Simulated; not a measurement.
Pm3+, 58 electrons, occupied as [Xe] 4f4 (the NIST ground configuration). Method: Dirac Kohn-Sham, XLYP, spin-unpolarised, spherical densities, finite nucleus; open shells fill j = l - 1/2 first; Fermi nuclear charge, rms radius 4.962 fm; computed with a radial shooting solver on a logarithmic mesh with Libxc functionals.

Unscreened Slater integrals over Kohn-Sham orbitals (hartree). Large and small components are both included. Empty in this configuration: 4f7/2.

| integral | value |
|---|---|
| F0(4f5/2,4f5/2) | 0.99491 |
| F2(4f5/2,4f5/2) | 0.46628 |
| F4(4f5/2,4f5/2) | 0.29119 |
| F0(4f5/2,5p3/2) | 0.65128 |
| F2(4f5/2,5p3/2) | 0.23243 |
| G2(4f5/2,5p3/2) | 0.12562 |
| G4(4f5/2,5p3/2) | 0.096560 |
| F0(4f5/2,5p1/2) | 0.67773 |
| G2(4f5/2,5p1/2) | 0.14217 |
| F0(4f5/2,5s1/2) | 0.73321 |
| G3(4f5/2,5s1/2) | 0.14836 |
| F0(4f5/2,4f7/2) | 0.98974 |
| F2(4f5/2,4f7/2) | 0.46366 |
| F4(4f5/2,4f7/2) | 0.28951 |
| G2(4f5/2,4f7/2) | 0.46284 |
| G4(4f5/2,4f7/2) | 0.28902 |
| G6(4f5/2,4f7/2) | 0.20753 |
| F0(5p3/2,5p3/2) | 0.54782 |
| F2(5p3/2,5p3/2) | 0.29616 |
| F0(5p3/2,5p1/2) | 0.56112 |
| G2(5p3/2,5p1/2) | 0.30086 |
| F0(5p3/2,5s1/2) | 0.58709 |
| G1(5p3/2,5s1/2) | 0.38926 |
| F0(5p3/2,4f7/2) | 0.64986 |
| F2(5p3/2,4f7/2) | 0.23366 |
| G2(5p3/2,4f7/2) | 0.12773 |
| G4(5p3/2,4f7/2) | 0.097932 |
| F0(5p1/2,5p1/2) | 0.57580 |
| F0(5p1/2,5s1/2) | 0.60461 |
| G1(5p1/2,5s1/2) | 0.41470 |
| F0(5p1/2,4f7/2) | 0.67614 |
| G4(5p1/2,4f7/2) | 0.10951 |
| F0(5s1/2,5s1/2) | 0.63931 |
| F0(5s1/2,4f7/2) | 0.73123 |
| G3(5s1/2,4f7/2) | 0.15006 |
| F0(4f7/2,4f7/2) | 0.98464 |
| F2(4f7/2,4f7/2) | 0.46111 |
| F4(4f7/2,4f7/2) | 0.28788 |
| F6(4f7/2,4f7/2) | 0.20669 |

The calculation behind this needed 0.16 s (wall time) on one thread (processor not recorded).
